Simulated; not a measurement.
Cost and result up the ladder for cis-Ag(acnacMe)2 (C12H20AgN2O2) (37 atoms). Total charge 0; doublet. Geometry: PBE-D4/def2-SVP.

Cartesian coordinates in Å:
```
Ag -0.076 0.174 0.054
C -2.339 0.452 2.181
C -3.245 1.378 2.975
C -2.449 -0.935 2.368
C -1.709 -1.972 1.732
C -2.095 -3.376 2.190
C -0.089 -2.966 0.261
C 0.931 2.903 -1.066
C 0.814 4.418 -1.048
C 1.879 2.303 -1.909
C 2.153 0.916 -2.082
C 3.255 0.626 -3.098
C 1.936 -1.453 -1.737
N -0.756 -1.806 0.817
N 1.545 -0.086 -1.451
O -1.538 1.052 1.389
O 0.122 2.304 -0.281
H -2.623 2.084 3.563
H -3.923 0.831 3.656
H -3.846 1.993 2.274
H -3.200 -1.262 3.098
H -1.235 -3.911 2.643
H -2.897 -3.326 2.947
H -2.463 -3.997 1.348
H 1.001 -2.932 0.467
H -0.464 -3.929 0.656
H -0.209 -2.998 -0.842
H -0.220 4.709 -1.324
H 1.528 4.910 -1.733
H 0.983 4.786 -0.015
H 2.486 2.988 -2.514
H 2.885 0.004 -3.939
H 3.644 1.568 -3.521
H 4.107 0.085 -2.637
H 1.074 -2.037 -2.123
H 2.748 -1.538 -2.484
H 2.286 -1.963 -0.815
```

The program on 2 threads of AMD EPYC 7R13 on a shared host and a share (18 GiB) of an NVIDIA H100 80GB HBM3. Times are rough, and most runs start from the orbitals of an earlier one. ωB97X-V/def2-TZVP serves as the yardstick here, not as an exact answer. Differences are given only for rows in sets of like size (and for xTB, whose basis is part of the method), since another set adds its own error. Binding counts from free atoms at the same level (Ag doublet, C triplet, N quartet, O triplet, H doublet; other spins of the atoms weren't run), without zero-point energy or a counterpoise term.

In the def2 sets Ag takes a core potential; there is no spin–orbit coupling. Correlated methods freeze 16 core orbitals; core or outer-core shells of Ag are correlated, in sets that lack core-valence functions. The rows differ in basis, and correlated rows in double-zeta sets carry the largest basis error. Single mean-field runs in def2-TZVP are fitted with def2-universal-jkfit. No other spin state of charge 0 was run. Another isomer (doublet) lies 0.50 eV lower at PBE0-D4/def2-TZVP; other spin states weren't run for this one.

Correlated methods converge slowly with the basis, most of all in double-zeta sets.

```
                         level  functions  wall time  binding energy per atom (eV)  difference from ωB97X-V/def2-TZVP (eV)
             PBE0-D4/def2-TZVP        656       13 s                          4.34                                    0.04
               PBE-D4/def2-SVP        355       22 s                          4.52                                       –
             ωB97X-V/def2-TZVP        656       24 s                          4.30                                    0.00
              PBE0-D4/def2-SVP        355       26 s                          4.40                                       –
                  MP2/def2-SVP        355       29 s                          4.18                                       –
           r2SCAN-D4/def2-TZVP        656       30 s                          4.33                                    0.03
PBE-D4/def2-TZVP (with forces)        656       31 s                          4.46                                    0.16
```
